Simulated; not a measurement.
Ni I, configuration [Ar] 3d9 4p1 (not the ground configuration).

Method: non-relativistic Kohn-Sham, SCAN, spin-polarised, spherical densities, point nucleus; open shells are filled with parallel spins first; meta-GGA in the generalised Kohn-Sham scheme; computed with a radial shooting solver on a logarithmic mesh with Libxc functionals.

Energy parts (eV):
total: -41042.145
kinetic: 41011.739
electron-nucleus: -98041.434
Hartree: 17708.948
exchange-correlation: -1721.398

Orbitals (lengths in bohr, moments of r in powers of bohr; <r^-3> diverges for s and p1/2; r(90%) holds 90 % of the orbital's charge):
orbital  occ.  eigenvalue (eV)  <r^-3>  r(90%)   <1/r>     <r^2>
1s up       1        -8144.977       -  0.0977   27.51  0.004033
1s down     1        -8144.963       -  0.0977   27.51  0.004033
2s up       1        -969.4728       -   0.383   5.966   0.07246
2s down     1        -968.7324       -   0.383   5.969   0.07239
2p up       3        -843.9739   598.3   0.354   5.910   0.05752
2p down     3        -843.4245   598.9   0.354   5.912   0.05744
3s up       1        -109.2036       -    1.13   1.878    0.6534
3s down     1        -107.8352       -    1.13   1.874    0.6551
3p up       3         -70.3938   74.19    1.22   1.745    0.7339
3p down     3         -69.0259   73.75    1.22   1.740    0.7370
3d up       5          -7.2889   6.509    1.92   1.314     1.605
3d down     4          -5.9979   6.394    1.96   1.301     1.655
4p up       1          -1.9434   1.434    7.17  0.2824     24.43

The highest occupied level is 4p up at -1.943 eV. Spin moment in Bohr magnetons: 2.

Timing: the calculation behind this took 0.17 s of wall time on one thread (processor not recorded).
